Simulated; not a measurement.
All-electron atom: La4+ in [Kr] 4d10 5s2 5p5. Calculated with a radial shooting solver on a logarithmic mesh with Libxc functionals: scalar-relativistic Kohn-Sham, SOGGA, spin-unpolarised, spherical densities, finite nucleus; Fermi nuclear charge, rms radius 4.855 fm.

Local quantities along the radius. ELF = 1/(1 + alpha^2) is the electron localisation function; alpha = (tau - tau_W)/tau_unif compares the Pauli kinetic energy density with that of the uniform gas; s = |grad rho|/(2 (3 pi^2)^(1/3) rho^(4/3)) is the reduced gradient; -r V(r) is the screened charge that the Kohn-Sham potential presents (atomic units). tau is taken from the large components.

| r (bohr) | ELF | alpha | s | -r V(r) |
|---|---|---|---|---|
| 0.0008839 | 0.999 | 0.02388 | 0.8606 | 56.77 |
| 0.00117 | 0.999 | 0.02390 | 0.7478 | 56.67 |
| 0.001535 | 0.999 | 0.02448 | 0.6661 | 56.56 |
| 0.002031 | 0.999 | 0.02583 | 0.6052 | 56.41 |
| 0.002666 | 0.999 | 0.02816 | 0.5647 | 56.21 |
| 0.003528 | 0.999 | 0.03211 | 0.5394 | 55.94 |
| 0.004668 | 0.999 | 0.03864 | 0.5290 | 55.59 |
| 0.006127 | 0.998 | 0.04929 | 0.5329 | 55.15 |
| 0.008106 | 0.995 | 0.06876 | 0.5520 | 54.56 |
| 0.01064 | 0.989 | 0.1049 | 0.5865 | 53.83 |
| 0.01408 | 0.968 | 0.1830 | 0.6390 | 52.88 |
| 0.01863 | 0.884 | 0.3626 | 0.6995 | 51.68 |
| 0.02445 | 0.641 | 0.7487 | 0.7233 | 50.24 |
| 0.03235 | 0.363 | 1.325 | 0.6097 | 48.42 |
| 0.04246 | 0.354 | 1.351 | 0.3787 | 46.31 |
| 0.05618 | 0.588 | 0.8364 | 0.2813 | 43.76 |
| 0.07434 | 0.746 | 0.5838 | 0.3632 | 40.77 |
| 0.09758 | 0.648 | 0.7362 | 0.4864 | 37.46 |
| 0.1291 | 0.359 | 1.335 | 0.4451 | 33.67 |
| 0.1695 | 0.434 | 1.141 | 0.2289 | 29.77 |
| 0.2242 | 0.725 | 0.6158 | 0.3014 | 25.67 |
| 0.2967 | 0.685 | 0.6780 | 0.5672 | 21.64 |
| 0.3894 | 0.229 | 1.837 | 0.6090 | 17.87 |
| 0.5152 | 0.471 | 1.061 | 0.1764 | 14.41 |
| 0.6763 | 0.767 | 0.5505 | 0.3832 | 11.36 |
| 0.8948 | 0.529 | 0.9434 | 0.6913 | 8.786 |
| 1.184 | 0.278 | 1.612 | 0.6268 | 6.938 |
| 1.554 | 0.657 | 0.7218 | 0.5877 | 5.870 |
| 2.056 | 0.790 | 0.5152 | 1.136 | 5.138 |
| 2.699 | 0.478 | 1.044 | 2.546 | 4.596 |
| 3.571 | 0.047 | 4.488 | 7.376 | 4.401 |
| 4.725 | 0.001 | 42.84 | 31.16 | 4.138 |

On this mesh the ELF has minima near r = 0.037, 0.15, 0.39, 1.2 bohr, which separate the shells, and maxima near 0.074 (0.75), 0.26 (0.76), 0.68 (0.77), 2.1 (0.79).

Self-consistent cycle (total energy in hartree, residual of the potential): 1: -8477.710979, 1e+01; 2: -8483.845228, 6e+00; 3: -8486.030508, 4e-01; 4: -8486.031725, 2e-01; 5: -8486.034763, 4e-02; 6: -8486.035844, 3e-03; 7: -8486.035866, 7e-05; 8: -8486.035868, 9e-05; 9: -8486.035867, 5e-06; 10: -8486.035867, 3e-06; 11: -8486.035867, 9e-07; 12: -8486.035867, 5e-08; 13: -8486.035867, 3e-09.

Cost: the calculation behind this took 0.15 s of wall time on one thread (processor not recorded).
